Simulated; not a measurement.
Q: Spin polarisation of the 5f7 shell in Cm. Start: [Rn] 5f(up 3.5, down 3.5) 6d(up 0.5, down 0.5) 7s2; electrons of 5f are moved from spin down to spin up, other shells keep equal spins. All-electron calculation, scalar-relativistic Kohn-Sham, SCAN, spin-polarised, spherical densities, finite nucleus; meta-GGA in the generalised Kohn-Sham scheme; Fermi nuclear charge, rms radius of each element as measured or else 0.836 A^(1/3) + 0.57 fm. Program: a radial shooting solver on a logarithmic mesh with Libxc functionals. Estimate the energy gained and the exchange splitting at a moment of 6 Bohr magnetons.

A: At moment 6 the spin-polarisation energy is -5.438 eV and the 5f exchange splitting 3.870 eV, that is 0.645 eV per Bohr magneton; E = -I m^2/4 would give I = 0.604 eV.

Time and hardware: of two timed runs behind this, the shorter needed 0.43 s of wall time and the longer 0.62 s, on one thread (processor not recorded).
